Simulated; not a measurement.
Reaction (redistribution): `CO[Si](C)(O)Cl` + `O=[CH][GeH3]` → `CO[SiH](C)Cl` + `O=[C](O)[GeH3]`

Gas-phase electronic energies from the program, PBE0-D4/def2-TZVP geometries. CBS: MP2 limit from def2 TZ/QZ plus the TZ coupled-cluster correction, frozen cores. DFT in def2-TZVPP. B3LYP here is the variant with VWN-RPA as its local correlation; programs differ in this. For Ge outer-core shells are correlated without core-valence functions, which leaves a few kJ/mol of doubt a bond. Scalar relativity is left out up to krypton. Each species was taken in one conformer, which may not be the lowest.

`CO[Si](C)(O)Cl`:

Z-matrix (Å, degrees):
```
C
O 1 1.409
H 1 1.095 2 111.3
H 1 1.091 2 108.1 3 -119.0
H 1 1.094 2 111.3 3 121.5
Si 2 1.628 1 126.5 3 -67.0
O 6 1.626 2 108.0 1 -169.2
C 6 1.842 2 114.3 1 70.2
Cl 6 2.070 2 107.0 1 -50.5
H 7 0.959 6 117.9 2 52.9
H 8 1.092 6 110.5 2 -179.3
H 8 1.092 6 110.1 2 60.8
H 8 1.092 6 110.8 2 -59.4
```

`O=[CH][GeH3]`:

```xyz
7

O    -0.976   -1.072   -1.524
C    -0.074   -0.393   -1.122
Ge    0.040    0.263    0.770
H     0.753   -0.100   -1.813
H     0.090    1.800    0.751
H    -1.179   -0.239    1.549
H     1.347   -0.260    1.389
```

`CO[SiH](C)Cl`:

Z-matrix (Å, degrees):
```
C
O 1 1.410
H 1 1.091 2 108.0
H 1 1.095 2 111.2 3 119.2
H 1 1.096 2 111.5 3 -119.1
Si 2 1.630 1 125.4 3 -178.9
Cl 6 2.067 2 109.4 1 58.8
C 6 1.853 2 113.1 1 -61.0
H 6 1.477 2 105.7 1 174.6
H 8 1.092 6 111.2 2 62.2
H 8 1.092 6 110.2 2 -178.2
H 8 1.093 6 110.4 2 -58.4
```

`O=[C](O)[GeH3]`:

Cartesian coordinates in Å:
```
O 1.540 -1.002 -0.567
C 0.768 -0.105 -0.380
O 0.992 1.152 -0.803
Ge -0.977 -0.269 0.579
H 1.852 1.152 -1.255
H -0.950 0.650 1.806
H -2.103 0.158 -0.370
H -1.123 -1.736 0.989
```

Q: Is it downhill or uphill in electronic energy at CCSD(T)/CBS, and by how much? (An estimate is asked.)

A: the program gave: Uphill: ΔE = +18.8 kcal/mol.

Q: What do these levels give: PBE-D4, r2SCAN-D4, ωB97M-V, B2PLYP, PBE, B3LYP, MP2/def2-TZVPP, SCS-MP2/def2-TZVPP, CCSD/def2-TZVPP, HF/def2-QZVPP, SCS-MP2/def2-QZVPP, MP2/CBS(def2)? (Estimate.)

A: Computed: PBE-D4 13.9, r2SCAN-D4 16.1, ωB97M-V 17.2, B2PLYP 17.2, PBE 13.5, B3LYP 16.6, MP2/def2-TZVPP 18.0, SCS-MP2/def2-TZVPP 18.3, CCSD/def2-TZVPP 18.7, HF/def2-QZVPP 19.3, SCS-MP2/def2-QZVPP 19.0, MP2/CBS(def2) 18.8 kcal/mol.

Largest T1 diagnostic among the species: 0.015.

In def2-TZVPP, CCSD(T) changes the Hartree–Fock value by −0.9 kcal/mol (the triples alone add −0.7 kcal/mol) and MP2 changes it by −0.9 kcal/mol. From PBE to PBE0 (25 % exact exchange), in def2-TZVPP and without D4, ΔE moves by +1.5 kcal/mol.

Wall-clock times of runs on species here (7 to 13 atoms): PBE-D4/def2-TZVPP single point (4 runs), 1.2 to 4.6 s each on 2 to 4 threads, plus one NVIDIA H100 GPU for one of the runs; B97M-V/def2-TZVPP single point (3 runs), 3.4 to 11 s each on 2 to 4 threads; MP2/def2-QZVPP single point (4 runs), 5.5 to 24 s each on 2 to 4 threads, plus one NVIDIA H100 GPU for one of the runs; PBE0-D4/def2-TZVP vibrational analysis (3 runs), 77 s to 2.2 min each on 2 to 4 threads. They ran on various AMD EPYC, Arm Neoverse and Intel Xeon processors (where recorded). Some hosts and some GPUs were shared, so the times are rough. The program was a development build.
